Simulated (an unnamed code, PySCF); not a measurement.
This PySCF input computes a CCSD(T)/cc-pVDZ energy:

```python
from pyscf import gto, scf, mp, cc as ccmod

mol = gto.M(
    atom='''
    C    -0.05316392   -0.04635286   -0.58158914
    O    -0.06242287    0.00239196    0.58918395
    H     0.81836650    0.25898153   -1.22393672
    ''',
    basis='cc-pvdz',
    charge=0,
    spin=1,
    verbose=4,
)

mf = scf.UHF(mol)
mf.conv_tol = 1e-10
mf.max_cycle = 100
mf.kernel()
mo, _, stable, _ = mf.stability(return_status=True)
if not stable:
    mf.kernel(mf.make_rdm1(mo, mf.mo_occ))
mp2 = mp.MP2(mf, frozen=2).run()
cc = ccmod.CCSD(mf, frozen=2)
cc.max_cycle = 100
cc.kernel()
et = cc.ccsd_t()
print(f'E(CCSD(T)) = {cc.e_tot + et:.9f}')
```

Problem. Write the same calculation for the unnamed code and say what it gives.

Solution. 
Unnamed-code input:
```yaml
crystal:
  periodic: [false, false, false]
  atoms:
    - {symbol: C, position_ang: [-0.05316392, -0.04635286, -0.58158914]}
    - {symbol: O, position_ang: [-0.06242287, 0.00239196, 0.58918395]}
    - {symbol: H, position_ang: [0.81836650, 0.25898153, -1.22393672]}
basis:
  gaussian:
    orbitals: cc-pVDZ
magnetization: {spin_polarized: true, initial_magnetization: 1}
correlation: {method: ccsd_t, electrons: outside_noble_gas}
```
It gives -113.57564 Eh, and PySCF -113.57564 Eh, a difference of 0.00 mEh, from the treatment of integrals.
